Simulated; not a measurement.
Results of a calculation; reference values are marked as such.
Te+, configuration [Kr] 4d10 5s1.5 5p3 5d0.5 (fractional occupations, a model configuration).

Code: a radial shooting solver on a logarithmic mesh with Libxc functionals. Model: Dirac Kohn-Sham, Wu-Cohen GGA, spin-unpolarised, spherical densities, finite nucleus; open shells are shared between the two j in proportion to 2j + 1; Fermi nuclear charge, rms radius 4.7423 fm.

Energy parts (eV):
total: -184903.750
kinetic: 195531.170
electron-nucleus: -448628.897
Hartree: 72953.201
exchange-correlation: -4759.224

Orbitals (lengths in bohr, moments of r in powers of bohr; <r^-3> diverges for s and p1/2):
orbital  occ.  eigenvalue (eV)      <r>  <r^-3>   <1/r>     <r^2>  small-component weight
1s1/2       2        -31612.12  0.02782       -   55.56  0.001048                3.66e-02
2s1/2       2        -4855.940   0.1194       -   12.94   0.01688                7.80e-03
2p1/2       2        -4551.432   0.1008       -   12.93   0.01250                7.83e-03
2p3/2       4        -4276.906   0.1064    4907   11.96   0.01379                7.45e-03
3s1/2       2        -975.4544   0.3220       -   4.601    0.1186                2.29e-03
3p1/2       2        -850.0970   0.3123       -   4.512    0.1134                2.23e-03
3p3/2       4        -798.9444   0.3237   933.5   4.274    0.1216                2.13e-03
3d3/2       4        -577.4025   0.2947   148.5   4.126    0.1030                2.01e-03
3d5/2       6        -566.7054   0.2983   137.8   4.065    0.1054                1.98e-03
4s1/2       2        -175.5639   0.7644       -   1.837    0.6608                6.45e-04
4p1/2       2        -132.4499   0.8012       -   1.724    0.7323                5.83e-04
4p3/2       4        -122.6985   0.8299   178.1   1.647    0.7857                5.50e-04
4d3/2       4         -53.8465   0.9621   20.98   1.384     1.087                4.07e-04
4d5/2       6         -52.3698   0.9742   19.26   1.364     1.115                3.99e-04
5s1/2     1.5         -25.2116    2.005       -  0.6502     4.533                1.10e-04
5p1/2       1         -15.8466    2.357       -  0.5468     6.318                7.89e-05
5p3/2       2         -14.8485    2.449   18.14  0.5237     6.818                7.33e-05
5d3/2     0.2          -4.4923    4.237  0.8495  0.3013     21.11                2.50e-05
5d5/2     0.3          -4.4335    4.288  0.7821  0.2975     21.62                2.45e-05

The highest occupied level is 5d5/2 at -4.433 eV. The electron density at the nucleus is 2.278e+05 e/bohr^3. The density falls to 0.001 e/bohr^3 at r = 4.43 bohr.

Timing: the run behind this took 0.19 s on one thread (processor not recorded).
